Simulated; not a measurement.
Values are calculated unless marked as measured or tabulated.
All-electron atom: Bk+ in [Xe] 4f14 5d10 5f9 6s1 6p6 7s1 7p1 (not the ground configuration).

Level of theory: Dirac Kohn-Sham, PBE, spin-unpolarised, spherical densities, point nucleus; open shells fill j = l - 1/2 first (a radial shooting solver on a logarithmic mesh with Libxc functionals).

Energy parts (hartree):
total: -32226.9061
kinetic: 40871.1755
electron-nucleus: -84451.6133
Hartree: 11882.2978
exchange-correlation: -528.7661

Orbitals (lengths in bohr, moments of r in powers of bohr; r(90%) holds 90 % of the orbital's charge):
| orbital | occ. | eigenvalue (hartree) | r(90%) | <r^4> |
|---|---|---|---|---|
| 1s1/2 | 2 | -4851.753 | 0.0234 | 1.462e-07 |
| 2s1/2 | 2 | -925.0598 | 0.0826 | 0.00001930 |
| 2p1/2 | 2 | -893.0700 | 0.0712 | 0.00001088 |
| 2p3/2 | 4 | -709.2258 | 0.0857 | 0.00002260 |
| 3s1/2 | 2 | -237.7052 | 0.201 | 0.0006859 |
| 3p1/2 | 2 | -223.2460 | 0.193 | 0.0005769 |
| 3p3/2 | 4 | -180.2900 | 0.220 | 0.0009812 |
| 3d3/2 | 4 | -158.0526 | 0.196 | 0.0006121 |
| 3d5/2 | 6 | -149.6253 | 0.203 | 0.0007099 |
| 4s1/2 | 2 | -62.71190 | 0.420 | 0.01355 |
| 4p1/2 | 2 | -56.11172 | 0.422 | 0.01364 |
| 4p3/2 | 4 | -44.61558 | 0.474 | 0.02191 |
| 4d3/2 | 4 | -34.31669 | 0.478 | 0.02227 |
| 4d5/2 | 6 | -32.24654 | 0.494 | 0.02528 |
| 4f5/2 | 6 | -18.68126 | 0.491 | 0.02462 |
| 4f7/2 | 8 | -18.11812 | 0.499 | 0.02616 |
| 5s1/2 | 2 | -14.55741 | 0.848 | 0.2291 |
| 5p1/2 | 2 | -11.89980 | 0.884 | 0.2689 |
| 5p3/2 | 4 | -9.01267 | 0.999 | 0.4375 |
| 5d3/2 | 4 | -5.15761 | 1.12 | 0.6975 |
| 5d5/2 | 6 | -4.72870 | 1.17 | 0.8053 |
| 5f5/2 | 6 | -0.60602 | 1.88 | 6.085 |
| 5f7/2 | 3 | -0.55011 | 1.95 | 7.122 |
| 6s1/2 | 1 | -2.43965 | 1.88 | 5.455 |
| 6p1/2 | 2 | -1.65324 | 2.11 | 8.721 |
| 6p3/2 | 4 | -1.18593 | 2.48 | 16.55 |
| 6d3/2 | 0 | -0.36560 | 3.98 | 107.0 |
| 6d5/2 | 0 | -0.33599 | 4.21 | 133.7 |
| 7s1/2 | 1 | -0.41430 | 4.89 | 246.4 |
| 7p1/2 | 1 | -0.27095 | 6.00 | 553.5 |
| 7p3/2 | 0 | -0.22317 | 6.85 | 940.6 |

The highest occupied level is 7p1/2 at -7.373 eV. The configuration is held as typed, so some empty levels lie below it. Summed over all electrons, <r^2> = 82.99 bohr^2, which gives a Langevin (diamagnetic) susceptibility term of -65.7 x 10^-6 cm^3/mol. The density falls to 0.001 e/bohr^3 at r = 4.98 bohr.

The run behind this took 0.36 s of wall time on one thread (processor not recorded).
